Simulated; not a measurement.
`[OH][AlH2]` + `O=C/C=C\O` → `O=C/C=[CH]/[AlH2]` + `OO` at 600 K and 1 bar (formal exchange of groups at the Al–O bond).

Program: an electronic-structure code. Geometries: PBE0-D4/def2-TZVP. ΔE: electronic, gas phase. CCSD(T)/CBS is the MP2 limit (def2-TZVPP, def2-QZVPP) plus CCSD(T) − MP2 in def2-TZVPP, frozen cores. This one scheme is used for every species. Double bonds are as drawn, so ΔE can hold a change between cis and trans. One conformer a species, not always the lowest.

```
            species  CCSD(T)/CBS energy (Eh)  H − E (kJ/mol)  S (J/(mol·K))
       `[OH][AlH2]`               -319.03157           103.2          300.4
        `O=C/C=C\O`               -266.88308           222.3          356.1
`O=C/C=[CH]/[AlH2]`               -434.29606           229.1          427.9
               `OO`               -151.44260            96.1          259.8
```

H − E and S are ideal-gas, rigid-rotor, harmonic terms from PBE0-D4/def2-TZVP, for one conformer and one mirror image of each species. 1 Eh = 2625.50 kJ/mol, R = 8.31446 J/(mol·K).

By hand: ΔE, ΔH, ΔS and ΔG.

ΔE = (-434.29606) + (-151.44260) − (-319.03157) − (-266.88308) = 0.17599 Eh = 462.1 kJ/mol. Δ(H − E) = 229.1 + 96.1 − 103.2 − 222.3 = -0.3, so ΔH = 461.8 kJ/mol. ΔS = 427.9 + 259.8 − 300.4 − 356.1 = 31.2 J/(mol·K). ΔG = 461.8 − 600 × (31.2)/1000 = 443.1 kJ/mol.

By hand: the equilibrium constant, and the temperature at which ΔG would vanish if ΔH and ΔS stayed fixed.

log₁₀ K = −ΔG/(RT ln 10) = -38.6. ΔG = 0 at ΔH/ΔS = 14801 K, far beyond where these terms or the molecules hold.

ΔH outweighs TΔS. A doubt of 5 kJ/mol in ΔE shifts log₁₀ K by 0.4 here. Other conformers and mirror images would add mixing entropy, several J/(mol·K) or more a flexible species. These are equilibria of isolated gas molecules and say nothing of rates. Largest T1 diagnostic: 0.018 (customary marks: 0.02 for closed shells, 0.045 for open ones).

Wall times of runs on species here (4 to 10 atoms): PBE0-D4/def2-TZVPP single point (4 runs), 0.45 to 4.2 s each; PBE0-D4/def2-TZVP relaxation (4 runs), 2.9 to 38 s each; CCSD(T)/def2-QZVPP single point (2 runs), 10 to 30 s each; CCSD(T)/def2-TZVPP single point (4 runs), 1.1 s to 6.6 min each; MP2/def2-QZVPP single point (2 runs), 17 to 31 s each; PBE0-D4/def2-TZVP vibrational analysis (4 runs), 4 s to 2.8 min each. They ran on 2 threads of AMD EPYC 7B13 (where recorded). Some hosts were shared, so the times are rough. The program was a development build.
